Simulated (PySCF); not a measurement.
F2Mn, sextet, geometry from GFN2-xTB (such geometries of metal compounds can be far from the true shape).

PySCF was given this input:
```python
from pyscf import gto, scf, dft

mol = gto.M(
    atom='''
Mn    0.00978932    0.00026683   -0.00171777
F    -0.24180904    1.28198867   -1.09896899
F     0.21461649   -1.28272985    1.10374058
''',
    basis='def2-svp',
    spin=5,
    verbose=4,
)

mf = dft.UKS(mol)
mf.xc = 'pbe'
mf.kernel()
mf.analyze()
```

Question: What does this run give for the HOMO energy, dipole moment, number of basis functions, <S^2>?

Answer: 
The HOMO energy is -5.78 eV, the dipole moment is 0.09 D and the number of basis functions is 59. The <S^2> is 8.759.

These values belong to the state on which the SCF converged, which isn't shown to be the lowest.
